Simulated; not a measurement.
Species: Bk XC. Configuration: [He] 2s2 2p4.

Calculated with a radial shooting solver on a logarithmic mesh with Libxc functionals: scalar-relativistic Kohn-Sham, SCAN, spin-polarised, spherical densities, finite nucleus; open shells are filled with parallel spins first (spin-orbit coupling, left out, can overturn this in heavy ions); meta-GGA in the generalised Kohn-Sham scheme; Fermi nuclear charge, rms radius 5.82 fm (estimated from 0.836 A^(1/3) + 0.57 fm).

Energy parts (hartree):
| part | energy |
|---|---|
| total | -18288.6874 |
| kinetic | 23944.0904 |
| electron-nucleus | -42856.7029 |
| Hartree | 788.4040 |
| exchange-correlation | -164.4788 |

Orbitals (lengths in bohr, moments of r in powers of bohr; r(90%) holds 90 % of the orbital's charge):
| orbital | occ. | eigenvalue (hartree) | <r> | r(90%) |
|---|---|---|---|---|
| 1s up | 1 | -5253.436 | 0.01258 | 0.0234 |
| 1s down | 1 | -5251.182 | 0.01257 | 0.0234 |
| 2s up | 1 | -1290.658 | 0.05178 | 0.0809 |
| 2s down | 1 | -1287.040 | 0.05184 | 0.0810 |
| 2p up | 3 | -1120.776 | 0.04860 | 0.0793 |
| 2p down | 1 | -1116.631 | 0.04867 | 0.0794 |

The highest occupied level is 2p down at -30385 eV. The electron density at the nucleus is 1.017e+07 e/bohr^3 (large components only). Spin moment in Bohr magnetons: 2. The density falls to 0.001 e/bohr^3 at r = 0.23 bohr. Summed over all electrons, <r^2> = 0.01839 bohr^2, which gives a Langevin (diamagnetic) susceptibility term of -0.0146 x 10^-6 cm^3/mol. For comparison, the ionisation energy in NIST's Atomic Spectra Database is 29300 eV (theoretical). In exact Kohn-Sham theory the highest level is minus the ionisation energy, but local and semilocal functionals leave it too shallow, through self-interaction and a potential that decays too fast; potentials with the right tail come closer.

Run time: the run behind this needed 0.09 s on one thread (processor not recorded).
